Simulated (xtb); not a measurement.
xtb input (GFN2-xTB):

```bash
xtb mol.xyz --gfn 2 --ohess tight --chrg 1 --uhf 0
```
mol.xyz:
```
3

B     -0.10625351    -0.01578462     0.02942306
Cl     1.40226710     0.08216290     0.01462144
H     -1.26542776    -0.07333218     0.00464144
```

Output:

```
           -------------------------------------------------
          |                Calculation Setup                |
           -------------------------------------------------

           -------------------------------------------------
          |                 G F N 2 - x T B                 |
           -------------------------------------------------

        Reference                      10.1021/acs.jctc.8b01176
      * Hamiltonian:
        H0-scaling (s, p, d)           1.850000    2.230000    2.230000
        zeta-weighting                 0.500000
      * Dispersion:
        s8                             2.700000
        a1                             0.520000
        a2                             5.000000
        s9                             5.000000
      * Repulsion:
        kExp                           1.500000    1.000000
        rExp                           1.000000
      * Coulomb:
        alpha                          2.000000
        third order                    shell-resolved
        anisotropic                    true
        a3                             3.000000
        a5                             4.000000
        cn-shift                       1.200000
        cn-exp                         4.000000
        max-rad                        5.000000

          ...................................................
          :                      SETUP                      :
          :.................................................:
          :  # basis functions                  15          :
          :  # atomic orbitals                  14          :
          :  # shells                            6          :
          :  # electrons                        10          :
          :  max. iterations                   250          :
          :  Hamiltonian                  GFN2-xTB          :
          :  restarted?                      false          :
          :  GBSA solvation                  false          :
          :  PC potential                    false          :
          :  electronic temp.          300.0000000     K    :
          :  accuracy                    1.0000000          :
          :  -> integral cutoff          0.2500000E+02      :
          :  -> integral neglect         0.1000000E-07      :
          :  -> SCF convergence          0.1000000E-05 Eh   :
          :  -> wf. convergence          0.1000000E-03 e    :
          :  Broyden damping             0.4000000          :
          :  net charge                          1          :
          :  unpaired electrons                  0          :
          ...................................................

 iter      E             dE          RMSdq      gap      omega  full diag
   1     -5.3413077 -0.534131E+01  0.207E+01    5.14       0.0  T
   2     -5.4704935 -0.129186E+00  0.136E+01    5.97       1.0  T
   3     -5.8512489 -0.380755E+00  0.769E+00    5.43       1.0  T
   4     -5.7905110  0.607379E-01  0.472E+00    5.44       1.0  T
   5     -5.8429730 -0.524621E-01  0.237E+00    5.70       1.0  T
   6     -5.8526445 -0.967148E-02  0.608E-01    5.74       1.0  T
[...]
 q only:        0.680       0.034       0.033
   full:        1.203       0.065       0.035       3.064
molecular quadrupole (traceless):
                xx          xy          yy          xz          yz          zz
 q only:        4.246       0.369      -2.113       0.050       0.003      -2.133
  q+dip:        7.161       0.621      -3.563       0.087       0.005      -3.598
   full:        4.690       0.404      -2.334       0.075       0.004      -2.356

           -------------------------------------------------
          |                Geometry Summary                 |
           -------------------------------------------------

      molecular mass/u    :       47.2719064
   center of mass at/Å    :        1.0010793       0.0558054       0.0191733
  moments of inertia/u·Å² :        0.5264768E-05   0.2427788E+02   0.2427788E+02
rotational constants/cm⁻¹ :        0.3201970E+07   0.6943618E+00   0.6943617E+00

 * 2 selected distances

     #   Z          #   Z                                           value/Å
     1   5 B        2  17 Cl                                      1.5130848 (max)
     1   5 B        3   1 H                                       1.1607661 (min)

 * 2 distinct bonds (by element types)

   Z      Z             #   av. dist./Å        max./Å        min./Å
   1 H    5 B           1     1.1607661     1.1607661     1.1607661
   5 B   17 Cl          1     1.5130848     1.5130848     1.5130848

           -------------------------------------------------
          |               Frequency Printout                |
           -------------------------------------------------
 vibrational frequencies (cm⁻¹)
eigval :        0.00     0.00     0.00     0.00     0.00   647.92
eigval :      647.95  1274.25  2716.31
 reduced masses (amu)
   1: 24.08   2: 31.10   3: 29.08   4: 19.57   5: 12.55   6:  3.62   7:  3.63   8: 15.93
   9:  2.26
 IR intensities (km·mol⁻¹)
   1:  0.20   2:  1.17   3: 20.75   4: 25.45   5: 24.50   6:  0.08   7:  0.08   8: 34.06
   9: 41.68
 Raman intensities (Ä⁴*amu⁻¹)
   1:  0.00   2:  0.00   3:  0.00   4:  0.00   5:  0.00   6:  0.00   7:  0.00   8:  0.00
   9:  0.00
 output can be read by thermo (or use thermo option).
 writing <g98.out> molden fake output.
 recommended (thermochemical) frequency scaling factor: 1.0
           -------------------------------------------------
          |             Thermodynamic Functions             |
           -------------------------------------------------

cin symmetry found (for desy threshold:  0.10E+00) used in thermo

          ...................................................
          :                      SETUP                      :
          :.................................................:
          :  # frequencies                           4      :
          :  # imaginary freq.                       0      :
          :  linear?                              true      :
          :  only rotor calc.                    false      :
          :  symmetry                              cin      :
          :  rotational number                       1      :
          :  scaling factor                  1.0000000      :
          :  rotor cutoff                   50.0000000 cm⁻¹ :
          :  imag. cutoff                  -20.0000000 cm⁻¹ :
          :.................................................:

    mode    ω/cm⁻¹     T·S(HO)/kcal·mol⁻¹    T·S(FR)/kcal·mol⁻¹   T·S(vib)
   ------------------------------------------------------------------------
   ------------------------------------------------------------------------

   temp. (K)  partition function   enthalpy   heat capacity  entropy
                                   cal/mol     cal/K/mol   cal/K/mol   J/K/mol
 298.15  VIB   1.10                  177.780      2.026      0.779
         ROT   298.                  592.502      1.987     13.312
         INT   327.                  770.282      4.013     14.091
         TR   0.314E+27             1481.254      4.968     37.468
         TOT                        2251.5359     8.9815    51.5583   215.7198
Note: The following floating-point exceptions are signalling: IEEE_UNDERFLOW_FLAG IEEE_DENORMAL
normal termination of xtb

       T/K    H(0)-H(T)+PV         H(T)/Eh          T*S/Eh         G(T)/Eh
   ------------------------------------------------------------------------
    298.15    0.358805E-02    0.156314E-01    0.244970E-01   -0.886557E-02
   ------------------------------------------------------------------------

         :::::::::::::::::::::::::::::::::::::::::::::::::::::
         ::                  THERMODYNAMIC                  ::
         :::::::::::::::::::::::::::::::::::::::::::::::::::::
         :: total free energy          -5.814019711930 Eh   ::
         ::.................................................::
         :: total energy               -5.805154141274 Eh   ::
         :: zero point energy           0.012043372849 Eh   ::
         :: G(RRHO) w/o ZPVE           -0.020908943505 Eh   ::
         :: G(RRHO) contrib.           -0.008865570656 Eh   ::
         :::::::::::::::::::::::::::::::::::::::::::::::::::::

optimized geometry written to: xtbopt.xyz

           -------------------------------------------------
          | TOTAL ENERGY               -5.805154141274 Eh   |
          | TOTAL ENTHALPY             -5.789522717521 Eh   |
          | TOTAL FREE ENERGY          -5.814019711930 Eh   |
          | GRADIENT NORM               0.000349991250 Eh/α |
          | HOMO-LUMO GAP               5.710694226264 eV   |
           -------------------------------------------------

------------------------------------------------------------------------
------------------------------------------------------------------------
 total:
 SCF:
 ANC optimizer:
 analytical hessian:
```
